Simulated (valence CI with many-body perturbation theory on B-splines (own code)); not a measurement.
## Sensitivity of CI+MBPT for Lv LII

Computed by configuration interaction combined with many-body perturbation theory (CI+MBPT): five valence electrons over a frozen Dirac-Fock core [Kr] 4d10 4f14, radial functions for each j: 6 s, 6 p, 5 d, 3 f, 1 g, with the one-electron correlation potential Σ1 (screened to all orders), the two-electron term Σ2, the three-electron term Σ3, Breit, model QED; selected single and double excitations, second order for the rest, scaled by the run's own slope (own B-spline code, finite nucleus).

The last digits are not significant, and no measured levels were compared; by estimate large intervals hold to a few tenths of a per cent, small ones and those within an open d or f shell to about a per cent. The list stops below the first excitations out of the core. The start configuration was taken from a lighter ion of the sequence.

The reference run has the lowest level (5s^2 5p1/2^2 5p3/2) J=3/2 and an ionisation energy of 2273.29 eV. Its largest variational space holds 9997 state functions.

Levels are named by their leading jj configuration (3d3/2^4 stands for four electrons in 3d with j = 3/2), which in mixed levels can hold well under half, so a name can repeat and another be missing.

Changed runs:
A. highest l in the core sums 6 → 7; Breit term on → off; QED terms on → off
B. Davidson tolerance 2e-05 → 0.0003
C. averaging of valence orbitals over low configurations on → off
D. factor on the speed of light 1 → 1.1 (bad on purpose)

Excitation energies of the reference run in cm⁻¹, and shifts in cm⁻¹:

| Level | Reference | A | B | C | D |
| --- | --- | --- | --- | --- | --- |
| (5s^2 5p1/2^2 5d3/2) J=3/2 | 1479720 | +6990 | 0 | +19 | -21161 |
| (5s^2 5p1/2^2 5d5/2) J=5/2 | 1979820 | +11958 | 0 | +6.9 | -103531 |
| (5s^2 5p1/2 5p3/2^2) J=3/2 | 2724430 | +30102 | 0 | +30 | -775914 |
| (5s^2 5p1/2 5p3/2^2) J=5/2 | 2760130 | +30322 | 0 | +23 | -773215 |
| (5s^2 5p1/2 5p3/2^2) J=1/2 | 2813570 | +29924 | 0 | +14 | -774615 |
| Ionisation energy (eV) | 2273.29 | +2.58 | 0 | +0.0062 | -8.74 |

No effect on these energies: B.

Timing: 5 timed runs behind this took 53 to 64 s of wall time each (median 56 s), on one thread of Arm Neoverse V2. The hosts were shared with other jobs.
